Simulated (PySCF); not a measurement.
Md⁸²⁺ (mendelevium, charge +82) across methods

[Ar] 3d1, 2D determinant. Computed with PySCF 2.14 in an uncontracted even-tempered set (16 s from 30 bohr⁻², ratio 2.5; 13 p from 39 bohr⁻², ratio 2.5; 7 d from 39 bohr⁻², ratio 2.5; 4 f from 140 bohr⁻², ratio 2.7; 3 g from 200 bohr⁻², ratio 2.7), with scalar relativity by spin-free X2C-1e.

```csv
method,E (hartree),mean ε 3p α (eV),mean ε 3p β (eV),mean ε 3d α (eV),Σ⟨r²⟩ (bohr²),⟨S²⟩
M06-L,-27033.61,-12339.5,-12330.1,-11279.4,0.1797,0.750
LDA,-27016.19,-12325.6,-12316.0,-11268.0,0.1798,0.750
r2SCANh,-27035.26,-12349.1,-12337.3,-11291.1,0.1797,0.750
PBE0,-27035.73,-12355.0,-12343.2,-11298.6,0.1797,0.750
PBE,-27037.14,-12329.3,-12319.9,-11273.3,0.1797,0.750
UHF,-27030.57493,-12430.2,-12410.5,-11373.2,0.1798,0.750
```

(1) Estimate the same row for r2SCAN.

Spin-orbit coupling, absent here, splits the open shell strongly.

Answers

(1) E (hartree) = -27035.68; mean ε 3p α (eV) = -12339.9; mean ε 3p β (eV) = -12329.0; mean ε 3d α (eV) = -11281.8; Σ⟨r²⟩ (bohr²) = 0.1797; ⟨S²⟩ = 0.750.
